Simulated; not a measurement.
Values are calculated unless marked as measured or tabulated.
All-electron atom: the rutherfordium ion Rf12+ in [Rn] 5f6 (the NIST ground configuration).

Code: a radial shooting solver on a logarithmic mesh with Libxc functionals. Model: non-relativistic Kohn-Sham, TPSS, spin-polarised, spherical densities, point nucleus; open shells are filled with parallel spins first (spin-orbit coupling, left out, can overturn this in heavy ions); meta-GGA in the generalised Kohn-Sham scheme; relativity is left out, which matters for an element this heavy.

Energy parts (eV):
total: -933150.66
kinetic: 932998.53
electron-nucleus: -2191951.85
Hartree: 339999.08
exchange-correlation: -14196.42

Orbitals (lengths in bohr, moments of r in powers of bohr):
| orbital | occ. | eigenvalue (eV) | <r> |
|---|---|---|---|
| 1s down | 1 | -129891.4 | 0.01452 |
| 1s up | 1 | -129891.4 | 0.01452 |
| 2s up | 1 | -23295.48 | 0.06052 |
| 2s down | 1 | -23295.37 | 0.06052 |
| 2p up | 3 | -22633.23 | 0.05097 |
| 2p down | 3 | -22633.17 | 0.05097 |
| 3s up | 1 | -6296.254 | 0.1492 |
| 3s down | 1 | -6294.289 | 0.1492 |
| 3p up | 3 | -5964.588 | 0.1411 |
| 3p down | 3 | -5962.790 | 0.1411 |
| 3d up | 5 | -5346.909 | 0.1217 |
| 3d down | 5 | -5345.574 | 0.1217 |
| 4s up | 1 | -1871.269 | 0.3112 |
| 4s down | 1 | -1870.795 | 0.3111 |
| 4p up | 3 | -1711.370 | 0.3088 |
| 4p down | 3 | -1710.787 | 0.3087 |
| 4d up | 5 | -1412.390 | 0.3010 |
| 4d down | 5 | -1411.534 | 0.3009 |
| 4f up | 7 | -994.3779 | 0.2806 |
| 4f down | 7 | -992.8171 | 0.2805 |
| 5s up | 1 | -601.6714 | 0.6128 |
| 5s down | 1 | -596.0451 | 0.6120 |
| 5p up | 3 | -533.6459 | 0.6289 |
| 5p down | 3 | -527.8573 | 0.6282 |
| 5d up | 5 | -411.0182 | 0.6667 |
| 5d down | 5 | -404.9976 | 0.6666 |
| 5f up | 6 | -256.3172 | 0.7577 |
| 5f down | 0 | -250.3626 | 0.7616 |
| 6s up | 1 | -238.0588 | 1.182 |
| 6s down | 1 | -235.6194 | 1.192 |
| 6p up | 3 | -212.3319 | 1.244 |
| 6p down | 3 | -210.2795 | 1.254 |
| 6d up | 0 | -168.2609 | 1.394 |
| 6d down | 0 | -166.8185 | 1.406 |
| 7s up | 0 | -125.6740 | 2.059 |
| 7s down | 0 | -124.7899 | 2.073 |

The highest occupied level is 6p down at -210.28 eV. The configuration is held as typed, so some empty levels lie below it. The spin density at the nucleus is -0.378 e/bohr^3 (1s 0.010, 2s -0.760, 3s -2.549, 4s -0.270, 5s -4.009, 6s 7.200). Virial ratio -V/T = 2.00016. The electron density at the nucleus is 8.156e+05 e/bohr^3. The density falls to 0.001 e/bohr^3 at r = 2.53 bohr. Spin moment in Bohr magnetons: 6.

Run time: the run behind this took 0.24 s of wall time on one thread (processor not recorded).
